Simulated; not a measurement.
The numbers below are computed, except where a source is named.
Cm, configuration [Rn] 5f7 6d1 7s2. Level of theory: scalar-relativistic Kohn-Sham, Wu-Cohen GGA, spin-polarised, spherical densities, point nucleus; open shells are filled with parallel spins first (spin-orbit coupling, left out, can overturn this in heavy ions) (a radial shooting solver on a logarithmic mesh with Libxc functionals).

Radial electron density D(r) = 4 pi r^2 rho(r):

r (bohr)  D(r) (e/bohr)    spin D(r)
0.002621          80.53  -0.00000809
0.003076          92.46   -0.0000128
0.003609          104.6   -0.0000203
0.004236          116.2   -0.0000321
0.004971          126.4   -0.0000508
0.005833          134.5   -0.0000800
0.006845          139.5    -0.000125
0.008033          140.7    -0.000191
0.009427          138.4    -0.000289
0.01115           132.9    -0.000434
0.01309           126.8    -0.000622
0.01536           122.9    -0.000860
0.01802           124.3     -0.00114
0.02115           133.2     -0.00142
0.02482           149.3     -0.00164
0.02912           168.9     -0.00167
0.03418           185.3     -0.00125
0.04011           191.2     0.000162
0.04707           183.7      0.00385
0.05523           167.3       0.0129
0.06481           153.4       0.0340
0.07606           153.5       0.0805
0.08998           169.1        0.181
0.1056            184.1        0.357
0.1239            180.4        0.637
0.1454            154.7         1.02
0.1706            125.7         1.42
0.2002            116.3         1.71
0.235             127.7         1.70
0.2758            136.2         1.26
0.3236            121.1        0.561
0.3798            88.15       0.0194
0.4457            59.58        0.185
0.523             47.51         1.37
0.6137            45.06         3.36
0.726             40.48         5.47
0.852             31.83         6.65
0.9998            23.26         6.67
1.173             17.33         5.75
1.377             13.23         4.35
1.616             9.622         2.96
1.896             6.331         1.87
2.225             3.815         1.15
2.611             2.273        0.713
3.064             1.466        0.446
3.596             1.019        0.266
4.22             0.6899        0.141
4.992            0.3948       0.0583
5.858            0.1903       0.0192
6.874           0.07607      0.00475
8.067           0.02473     0.000868
9.467          0.006235     0.000162
11.11          0.001182    0.0000553
13.04         0.0001658    0.0000186

D(r) has 4 maxima, at r = 0.00784, 0.0398, 0.112, 0.274 bohr, and minima at 0.0161, 0.0702, 0.195 bohr, inside which lie 1.83, 10.78, 30.15 electrons.

The run behind this took 0.36 s (wall time) on one thread (processor not recorded).
